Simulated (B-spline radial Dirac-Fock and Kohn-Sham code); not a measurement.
Subshell cross sections of Cf⁷⁺, photon energy Mg Kα (1253.6 eV)

System: californium as Cf⁷⁺, [Rn] 5f5.

Input file task.json (cfg lists n, l and occupation; rrms is the nuclear radius in fm):

```json
{"items": [{
  "Z": 98,
  "q": 7,
  "cfg": [[1, 0, 2], [2, 0, 2], [2, 1, 6], [3, 0, 2], [3, 1, 6], [3, 2, 10], [4, 0, 2], [4, 1, 6], [4, 2, 10], [4, 3, 14], [5, 0, 2], [5, 1, 6], [5, 2, 10], [5, 3, 5], [6, 0, 2], [6, 1, 6]],
  "A": 251,
  "rrms": 5.8435,
  "do": ["binding", "quiet", "photo"],
  "hv": [40.81, 104.0, 113.0, 118.0, 119.0, 418.0, 853.0, 942.0, 1080.0, 1253.6, 2984.4, 12000, 17479.3, 22162.9, 30000, 80000]
}]}
```

Run with: `python xray_run.py task.json out`

The computed values come from a radial B-spline solver: the independent-particle Dirac-Slater model, thresholds from Dirac-Fock. The asymmetry parameter β is from the dipole term alone. Kinetic energies are from the vacuum level. Open shells are spread statistically over j, without multiplet splitting.

The last column is dσ/dΩ = σ/(4π) · [1 + β P₂(cos θ)] at θ = 90° from the polarisation vector of linearly polarised light.

| subshell | electrons | binding (eV) | kinetic (eV) | σ (kb) | β | dσ/dΩ (kb/sr) |
| --- | --- | --- | --- | --- | --- | --- |
| 4d3/2 | 4 | 1118.0 | 135.6 | 193 | -0.22 | 17.1 |
| 4d5/2 | 6 | 1058.1 | 195.5 | 316 | 0.19 | 22.7 |
| 4f5/2 | 6 | 660.0 | 593.6 | 627 | 0.68 | 33.0 |
| 4f7/2 | 8 | 644.1 | 609.5 | ? | ? | ? |
| 5s | 2 | 541.4 | 712.2 | 14.3 | 1.32 | 0.387 |
| 5p1/2 | 2 | 461.3 | 792.3 | 11.0 | 0.88 | 0.491 |
| 5p3/2 | 4 | 376.6 | 877.0 | 50.0 | 1.00 | 1.98 |
| 5d3/2 | 4 | 255.4 | 998.2 | 53.0 | 0.77 | 2.60 |
| 5d5/2 | 6 | 242.4 | 1011.2 | 80.9 | 1.13 | 2.81 |
| 5f5/2 | 2.14 | 112.6 | 1141.0 | 25.4 | 0.99 | 1.02 |
| 5f7/2 | 2.86 | 110.6 | 1143.0 | 32.5 | 1.02 | 1.27 |
| 6s | 2 | 162.4 | 1091.2 | 3.96 | 1.42 | 0.0910 |
| 6p1/2 | 2 | 133.0 | 1120.6 | 2.89 | 1.11 | 0.102 |
| 6p3/2 | 4 | 114.2 | 1139.4 | 11.4 | 1.13 | 0.394 |

Question: What are σ and β for 4f7/2?

Answer: σ = 808 kb, the largest of all subshells and 36 % of the total, and β = 0.72, which gives dσ/dΩ = 41.1 kb/sr.
